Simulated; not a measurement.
Results of a calculation; reference values are marked as such.
Code: a radial shooting solver on a logarithmic mesh with Libxc functionals. Model: scalar-relativistic Kohn-Sham, LDA (Slater exchange, Perdew-Wang correlation), spin-unpolarised, spherical densities, finite nucleus; Fermi nuclear charge, rms radius of each element as measured or else 0.836 A^(1/3) + 0.57 fm. Response by self-consistent Sternheimer equations with the Hartree and adiabatic LDA kernel, the relativistic mass of each level held fixed and spin-orbit coupling left out. For heavy and open-shell atoms this level of theory can miss by tens of per cent. Rank Sc+, Ge3+, Au2+, Rh, Cu+, Nb, Hs (NIST ground configurations) by static dipole polarisability, largest first.

Answer. Nb 97.62, Rh 53.23, Sc+ 52.26, Hs 45.95, Au2+ 8.909, Cu+ 8.170, Ge3+ 5.447 bohr^3.

Run times: 7 timed runs behind this took 0.52 to 6.2 s of wall time each (median 0.99 s), on one thread (processor not recorded).
